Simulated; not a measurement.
Valence configurations of Hs IV (all share [Rn]). Calculated with a radial shooting solver on a logarithmic mesh with Libxc functionals: Dirac Kohn-Sham, PBE, spin-unpolarised, spherical densities, finite nucleus; open shells fill j = l - 1/2 first; Fermi nuclear charge, rms radius 5.97 fm (estimated from 0.836 A^(1/3) + 0.57 fm). Order these by energy: 5f14 6d3 7p2; 5f14 6d4 7p1; 5f13 6d3 7s1 7p2; 5f13.5 6d4 7p1.5; 5f12 6d6 7s1; 5f14 6d3 7s1 7p1; 5f14 6d2 7s1 7p2; 5f14 6d4 7s1; 5f14 6d3 7s2; 5f13.5 6d4 7s1 7p0.5.

Answer. From the lowest, in eV above it: 5f14 6d4 7s1 0.000; 5f14 6d3 7s2 2.196; 5f14 6d4 7p1 7.676; 5f14 6d3 7s1 7p1 10.088; 5f14 6d3 7p2 18.045; 5f14 6d2 7s1 7p2 21.286; 5f13.5 6d4 7s1 7p0.5 23.831; 5f13.5 6d4 7p1.5 31.757; 5f13 6d3 7s1 7p2 61.992; 5f12 6d6 7s1 86.956. NIST lists [Rn] 5f14 6d4 7s1 as the ground configuration; this level of theory agrees among the configurations tried. The energies are those of spherical spin-averaged densities, not of single terms.

Run times: 10 timed runs behind this needed 0.22 to 0.24 s of wall time each (median 0.23 s), on one thread (processor not recorded).
